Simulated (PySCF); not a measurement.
CdCl₂, singlet, geometry from GFN2-xTB (strongly bent here, whereas the free molecule is linear, so the values below belong to this distorted shape) (core potentials on Cd).

The PySCF input:
```python
from pyscf import gto, scf, dft

mol = gto.Mole()
mol.atom = '''
    Cd   -0.39671305    0.18389913   -0.31449633
    Cl    1.79622522    0.09929264   -0.90545355
    Cl   -0.67609427   -0.61853724    1.79344318
'''
mol.basis = 'def2-qzvpp'
mol.ecp = {'Cd': 'def2-qzvpp'}
mol.verbose = 4
mol.build()

mf = dft.RKS(mol)
mf.xc = 'b3lyp'
mf = mf.density_fit(auxbasis='def2-universal-jkfit')
mf.kernel()
```

Predict the Mulliken (on the basis functions themselves) charges in atom order from PySCF with DF-B3LYP/def2-QZVPP.

Cd1 0.92, Cl2 -0.46, Cl3 -0.46

What HOMO energy does DF-B3LYP/def2-QZVPP give?

-8.15 eV

Roughly what does it cost on one core?

around 13 core-seconds (rough).
